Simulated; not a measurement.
Q: Coulomb parameter of the 6d shell of the bohrium ion Bh3+ in the model configuration [Rn] 5f14 6d3 7p1, as a second difference U = [E(n + 0.25) + E(n - 0.25) - 2 E(n)] / (0.25)^2 with all orbitals relaxed. "Bare": the charge of the atom changes with n. "Screened": the 7p shell takes up the change at fixed total charge, which measures U(6d,6d) + U(7p,7p) - 2 U(6d,7p). Method: scalar-relativistic Kohn-Sham, PBE, spin-unpolarised, spherical densities, finite nucleus; Fermi nuclear charge, rms radius 5.97 fm (estimated from 0.836 A^(1/3) + 0.57 fm); computed with a radial shooting solver on a logarithmic mesh with Libxc functionals. Estimate both.

A: U(bare) = 11.082 eV, U(screened by 7p) = 1.354 eV, against the Slater integral F0(6d,6d) = 13.243 eV with frozen orbitals.

Cost: 5 timed runs behind this needed 0.2 to 0.21 s of wall time each (median 0.2 s), on one thread (processor not recorded).
